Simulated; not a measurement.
System: C$_{3}$H$_{6}$O, charge 0, singlet. C3H6O (SMILES C1O[C@H]1C).
B3LYP-D3(BJ)/def2-TZVP minimum from the program:
```
C
H 1 1.0883
O 1 1.4326 2 113.21
C 3 1.4309 1 61.46 2 108.79
H 4 1.0859 3 115.26 1 -111.45
H 4 1.0864 5 115.42 3 138.05
C 1 1.5007 2 115.53 3 -138.24
H 7 1.0905 1 110.63 2 -179.55
H 7 1.0919 8 108.34 1 121.39
H 7 1.0926 8 108.70 9 117.14
```

Atomisation energy term by term, kcal/mol (programs: the program). UHF or UKS for unpaired electrons; spin-orbit terms are left out. Cores are frozen in correlated methods. Rows without X2C or -DK are non-relativistic. CBS(X,Y): correlation extrapolated as X^-3, Hartree-Fock from the larger set. A bracket is a step between two methods taken in the basis named. 'core' is core correlation in cc-pwCVTZ, 'X2C' scalar relativity in cc-pVTZ-DK, both at CCSD(T). For partners of very few electrons the exact lower level stands in for a higher one.

```json
[
 {"term": "Hartree-Fock", "basis": "cc-pVQZ", "kcal/mol": "688.83"},
 {"term": "CCSD correlation", "basis": "CBS(cc-pVTZ,cc-pVQZ)", "kcal/mol": "243.23"},
 {"term": "(T)", "basis": "CBS(cc-pVTZ,cc-pVQZ)", "kcal/mol": "15.94"},
 {"term": "CCSDT(Q) - CCSD(T)", "basis": "cc-pVDZ", "kcal/mol": "0.65"},
 {"term": "core correlation", "basis": "cc-pwCVTZ", "kcal/mol": "3.63"},
 {"term": "scalar relativity", "basis": "X2C, cc-pVTZ-DK", "kcal/mol": "-0.75"},
 {"term": "minus zero-point energy", "basis": "B3LYP-D3(BJ)/def2-TZVP, harmonic", "kcal/mol": "-53.50"},
 {"term": "sum: D0", "basis": "", "kcal/mol": "898.0"}
]
```
